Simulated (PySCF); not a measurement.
H2Al2F4, singlet, geometry from GFN2-xTB (such geometries of metal compounds can be far from the true shape); DF-B3LYP/def2-SV(P) (PySCF).

The PySCF input:
```python
from pyscf import gto, scf, dft

mol = gto.Mole()
mol.atom = '''
    Al    1.26899936    0.00390037    0.00215817
    Al   -1.26899936   -0.00390037   -0.00215817
    H    -0.00373604    1.21325691    0.00411433
    F     2.02790463    0.00134015    1.44625611
    F     2.03278201    0.01114068   -1.43935016
    H     0.00373604   -1.21325691   -0.00411433
    F    -2.03278201   -0.01114068    1.43935016
    F    -2.02790463   -0.00134015   -1.44625611
'''
mol.basis = 'def2-sv(p)'
mol.verbose = 4
mol.build()

mf = dft.RKS(mol)
mf.xc = 'b3lyp'
mf = mf.density_fit(auxbasis='def2-universal-jkfit')
mf.kernel()
```

What the program printed (banner, timings and long lists left out):

```
PySCF version 2.14.0

[INPUT] verbose = 4
[INPUT] num. atoms = 8
[INPUT] num. electrons = 64
[INPUT] charge = 0
[INPUT] spin (= nelec alpha-beta = 2S) = 0
[INPUT] symmetry False subgroup None
[INPUT] Mole.unit = angstrom
[INPUT] Symbol           X                Y                Z      unit          X                Y                Z       unit  Magmom
[INPUT]  1 Al     1.268999360000   0.003900370000   0.002158170000 AA    2.398061242648   0.007370631084   0.004078350230 Bohr   0.0
[INPUT]  2 Al    -1.268999360000  -0.003900370000  -0.002158170000 AA   -2.398061242648  -0.007370631084  -0.004078350230 Bohr   0.0
[INPUT]  3 H     -0.003736040000   1.213256910000   0.004114330000 AA   -0.007060092390   2.292723278636   0.007774956886 Bohr   0.0
[INPUT]  4 F      2.027904630000   0.001340150000   1.446256110000 AA    3.832184357437   0.002532516466   2.733027953879 Bohr   0.0
[INPUT]  5 F      2.032782010000   0.011140680000  -1.439350160000 AA    3.841401269843   0.021052834041  -2.719977599749 Bohr   0.0
[INPUT]  6 H      0.003736040000  -1.213256910000  -0.004114330000 AA    0.007060092390  -2.292723278636  -0.007774956886 Bohr   0.0
[INPUT]  7 F     -2.032782010000  -0.011140680000   1.439350160000 AA   -3.841401269843  -0.021052834041   2.719977599749 Bohr   0.0
[INPUT]  8 F     -2.027904630000  -0.001340150000  -1.446256110000 AA   -3.832184357437  -0.002532516466  -2.733027953879 Bohr   0.0

nuclear repulsion = 353.489236397154
number of shells = 44
number of NR pGTOs = 176
number of NR cGTOs = 96
basis = def2-sv(p)
ecp = {}

******** <class 'pyscf.df.df_jk.DFRKS'> ********
method = DFRKS
initial guess = minao
damping factor = 0
level_shift factor = 0
DIIS = <class 'pyscf.scf.diis.CDIIS'>
diis_start_cycle = 1
diis_space = 8
diis_damp = 0
SCF conv_tol = 1e-09
SCF conv_tol_grad = None
SCF max_cycles = 50
direct_scf = False
XC library pyscf.dft.libxc version 7.1.2
    S. Lehtola, C. Steigemann, M. J. T. Oliveira, and M. A. L. Marques,  SoftwareX 7, 1–5 (2018)
XC functionals = b3lyp
    P. J. Stephens, F. J. Devlin, C. F. Chabalowski, and M. J. Frisch,  J. Phys. Chem. 98, 11623 (1994)
radial grids:
    Treutler-Ahlrichs [JCP 102, 346 (1995); DOI:10.1063/1.469408] (M4) radial grids

becke partition: Becke, JCP 88, 2547 (1988); DOI:10.1063/1.454033
pruning grids: <function nwchem_prune>
grids dens level: 3
symmetrized grids: False
atomic radii adjust function: <function treutler_atomic_radii_adjust>
small_rho_cutoff = 0
Set gradient conv threshold to 3.16228e-05
Initial guess from minao.
tot grids = 115024
******** <class 'pyscf.df.df.DF'> ********
auxbasis = def2-universal-jkfit
init E= -885.364776392957
  HOMO = -0.360874060727133  LUMO = -0.1044339112806  gap/eV = 6.97809
cycle= 1 E= -885.044554784156  delta_E= 0.32  |g|= 1.22  |ddm|= 2.89
  HOMO = -0.269970059604534  LUMO = -0.0706050986014475  gap/eV = 5.42500
cycle= 2 E= -884.436462936864  delta_E= 0.608  |g|= 2.28  |ddm|= 2.81
  HOMO = -0.373227586583922  LUMO = -0.067119751790401  gap/eV = 8.32962
cycle= 3 E= -885.307684311214  delta_E= -0.871  |g|= 0.0199  |ddm|= 1.88
  HOMO = -0.377996987798106  LUMO = -0.0666932327056355  gap/eV = 8.47101
cycle= 4 E= -885.307813792961  delta_E= -0.000129  |g|= 0.00602  |ddm|= 0.04
  HOMO = -0.376382018610395  LUMO = -0.0659879630594977  gap/eV = 8.44625
cycle= 5 E= -885.307822667577  delta_E= -8.87e-06  |g|= 0.000414  |ddm|= 0.00611
  HOMO = -0.376460864873795  LUMO = -0.0659829083728161  gap/eV = 8.44854
cycle= 6 E= -885.307822710009  delta_E= -4.24e-08  |g|= 6.56e-05  |ddm|= 0.000563
  HOMO = -0.376470866547455  LUMO = -0.0659916632519635  gap/eV = 8.44857
cycle= 7 E= -885.307822710789  delta_E= -7.81e-10  |g|= 9.48e-06  |ddm|= 6.07e-05
  HOMO = -0.376467974180478  LUMO = -0.0659902637557965  gap/eV = 8.44853
Extra cycle  E= -885.307822710791  delta_E= -1.59e-12  |g|= 1.11e-05  |ddm|= 1.47e-05
converged SCF energy = -885.307822710791
```
